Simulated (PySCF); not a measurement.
PySCF input:

```python
from pyscf import gto, scf, dft

mol = gto.M(
    atom='''
    C    -1.30140524   -1.18480293    0.04320733
    I     0.21068024    0.19180387   -0.00699469
    H    -1.68009966   -1.49242257    1.00329335
    H    -1.67752164   -1.56436514   -0.89181858
    ''',
    basis='def2-tzvpd',
    ecp='def2-tzvp',
    charge=0,
    spin=1,
    verbose=4,
)

mf = scf.UHF(mol).density_fit(auxbasis='def2-universal-jkfit')
mf.conv_tol = 1e-9
mf.max_cycle = 100
mf.max_memory = 1500
mf.kernel()
if not mf.converged:
    mf = mf.newton()
    mf.kernel(mf.make_rdm1())
for _ in range(2):
    mo, _, stable, _ = mf.stability(return_status=True)
    if stable:
        break
    mf.kernel(mf.make_rdm1(mo, mf.mo_occ))
mf.analyze()
```

**Question.** What final total energy does it print?

**Answer.** -335.65557 Eh (HF/def2-TZVPD).

It need not be the lowest isomer of its formula.
